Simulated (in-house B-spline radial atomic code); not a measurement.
A calculation on Fm (an excited or competing configuration): its settings, and results tabulated from the run. All numbers are computed (Dirac-Hartree-Fock, average of configuration; Fermi nucleus of rms radius 5.88517 fm) with an all-electron radial atomic-structure program (B-spline basis), not measured.

Command:
```bash
python run_scf.py task.json out
```
Settings (nuclear radius in fm, mass in u):
```
Z                100
configuration    [Xe] 4f14 5d10 5f12 6s2 6p5 7s2 10g1
hamiltonian      dirac
method           hf
spin_polarised   False
nucleus          fermi
rms_radius       5.88517
atomic_mass      257.09511
speed_of_light   137.035999084
```

Output (hartree, bohr):
```
 radial grid: 93 intervals, B-splines of order 8, outer radius 245.7 bohr

 iter        energy (Eh)    residual
    1      -34859.388381    2.43e+00
    2      -34861.936304    2.20e-01
    3      -34862.500576    6.70e-02
    4      -34862.519825    2.87e-02
    5      -34862.522390    6.26e-03
    6      -34862.522668    1.37e-03
    7      -34862.522699    5.23e-04
    8      -34862.522709    1.25e-04
    9      -34862.522710    1.27e-05
   10      -34862.522710    4.09e-06
   11      -34862.522710    6.28e-08

 total energy                    -34862.52271
 kinetic                           44832.8542
 electron-nucleus                 -91973.6178
 electron-electron                 12278.2409

 first-order corrections (not in the total)
   Gaunt                            57.2097
   retardation                      -5.9635
   frequency dependence             -1.5068
   self-energy                      49.2237
   Uehling                         -14.0839
   Wichmann-Kroll                    0.8180
   recoil                            0.0403

 orbital      occ     eigenvalue          <r>       <r^2>       <1/r>     <1/r^2>     <1/r^3>       r_max    small
 1s1/2      2.000     -5256.7306    0.0120051 0.000205095     143.397     60408.4           -    0.006923  1.55e-01
 2s1/2      2.000     -1022.2010    0.0494627  0.00297524     37.0066       10411           -     0.04252  3.72e-02
 2p1/2      2.000      -987.8497    0.0395654  0.00201037     37.0021     3439.59           -     0.02957  3.74e-02
 2p3/2      4.000      -772.7920    0.0509117  0.00316333     25.1069     868.892     47950.7     0.03957  3.05e-02
 3s1/2      2.000      -268.4112     0.129297   0.0193116     13.3216     2498.97           -      0.1206  1.29e-02
 3p1/2      2.000      -252.6757     0.120911   0.0172078     13.2318     864.238           -      0.1111  1.29e-02
 3p3/2      4.000      -201.6016     0.141127   0.0232017     10.0834     222.547     12379.2      0.1306  1.09e-02
 3d3/2      4.000      -177.3205     0.121264   0.0172697     9.96586     125.731     2210.84     0.09991  1.07e-02
 3d5/2      6.000      -167.5729     0.127082   0.0188396     9.38962      108.53     1616.04       0.105  1.02e-02
 4s1/2      2.000       -73.6505     0.279023   0.0880334     5.70082     697.733           -      0.2675  4.82e-03
 4p1/2      2.000       -66.3145     0.276148   0.0869429      5.5923     239.958           -      0.2629  4.73e-03
 4p3/2      4.000       -52.2925     0.313625    0.111793      4.5445     63.7167     3439.66      0.2992  3.99e-03
 4d3/2      4.000       -40.7642     0.307559    0.108969     4.36456     34.8296     588.485      0.2861  3.76e-03
 4d5/2      6.000       -38.2601     0.318467      0.1166     4.16172     30.1619     417.823      0.2963  3.58e-03
 5s1/2      2.000       -17.8300     0.571721     0.36543      2.5539     186.478           -      0.5461  1.62e-03
 5p1/2      2.000       -14.7303     0.590054    0.391139     2.43979     61.5431           -      0.5577  1.52e-03
 5p3/2      4.000       -11.1398     0.668612    0.502006     2.04787      16.547     847.699      0.6292  1.25e-03
 4f5/2      6.000       -23.0671     0.301663    0.105672     3.91123     18.4235     107.511      0.2478  3.21e-03
 4f7/2      8.000       -22.3797     0.306875    0.109198     3.83533     17.6346     99.5137      0.2522  3.14e-03
 5d3/2      4.000        -6.5335     0.732591    0.609947     1.82748     8.10571     124.022      0.6667  1.03e-03
 5d5/2      6.000        -5.9866      0.76041    0.657006      1.7456     6.97831     86.0284        0.69  9.64e-04
 5f5/2      5.143        -0.9129      1.05508     1.34782     1.25519     2.72065     12.3313      0.8158  5.35e-04
 5f7/2      6.857        -0.8350      1.09032     1.44641     1.21604      2.5393     10.9928      0.8334  5.06e-04
 6s1/2      2.000        -2.9996       1.2634     1.78701     1.06758     38.1011           -       1.152  3.98e-04
 6p1/2      1.667        -2.0100       1.3951     2.19361    0.957898     11.1307           -       1.243  3.28e-04
 6p3/2      3.333        -1.4029      1.66025      3.1146    0.778914     2.69736     125.861       1.453  2.28e-04
 7s1/2      2.000        -0.4546      3.48841     13.6381    0.356734     3.79589           -       3.039  4.61e-05
 10g7/2     0.444        -0.0050      138.946     21714.7   0.0100823 0.000225627 1.13241e-05         163  1.35e-07
 10g9/2     0.556        -0.0050      138.945     21714.6   0.0100824  0.00022563 1.13244e-05         163  1.35e-07

 Slater integrals (Eh)
   F0(5f5/2,5f5/2)               0.864097
   F2(5f5/2,5f5/2)               0.429337
   F4(5f5/2,5f5/2)               0.280519
   F0(5f5/2,5f7/2)               0.850444
   F2(5f5/2,5f7/2)               0.421733
   F4(5f5/2,5f7/2)               0.275224
   G2(5f5/2,5f7/2)               0.421008
   G4(5f5/2,5f7/2)               0.274844
   G6(5f5/2,5f7/2)               0.201801
   F0(5f5/2,6p1/2)               0.717170
   G2(5f5/2,6p1/2)               0.228207
   F0(5f5/2,6p3/2)               0.631562
   F2(5f5/2,6p3/2)               0.259444
   G2(5f5/2,6p3/2)               0.151694
   G4(5f5/2,6p3/2)               0.113997
   F0(5f5/2,10g7/2)              0.010082
   F2(5f5/2,10g7/2)              0.000015
   F4(5f5/2,10g7/2)              0.000000
   G1(5f5/2,10g7/2)              0.000000
   G3(5f5/2,10g7/2)              0.000000
   G5(5f5/2,10g7/2)              0.000000
   F0(5f5/2,10g9/2)              0.010082
   F2(5f5/2,10g9/2)              0.000015
   F4(5f5/2,10g9/2)              0.000000
   (list cut)
```

Cost of the run: 17 s on 1 thread of Arm Neoverse N1 (shared host).

For the Dirac Hamiltonian the kinetic term is c α·p + (β - 1)c².

10g7/2 reaches the box edge.

10g9/2 reaches the box edge.
